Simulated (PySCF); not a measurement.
C₂Cl₂O₂Pt (SMILES [O+]#[C-]->[Pt]([Cl])([Cl])<-[C-]#[O+]), singlet, geometry from GFN2-xTB (such geometries of metal compounds can be far from the true shape) (core potentials on Pt).

PySCF was given this input:
```python
from pyscf import gto, scf, dft

mol = gto.M(
    atom='''
Pt    0.000000    0.000000   -0.000000
Cl    2.122640   -0.925536    0.001587
Cl   -2.122640    0.925536   -0.001587
O     1.140191    2.793476    0.029027
C     0.726436    1.746043    0.018205
O    -1.140191   -2.793476   -0.029027
C    -0.726436   -1.746043   -0.018205
''',
    basis='def2-svp',
    ecp={'Pt': 'def2-svp'},
    charge=0,
    spin=0,
    verbose=4,
)

mf = dft.RKS(mol)
mf.xc = 'pbe'
mf.kernel()
```

Problem. What does this run give for the nuclear repulsion energy, HOMO energy, HOMO-LUMO gap, total energy, dipole moment?

Solution. 
The nuclear repulsion energy is 497.8513 Eh and the HOMO energy is -6.15 eV. The HOMO-LUMO gap is 2.14 eV. The total energy comes out as -1265.4848 Eh and the dipole moment is 0.00 D.

Problem. Roughly what does it cost on one core?

Solution. roughly 12 core-seconds.
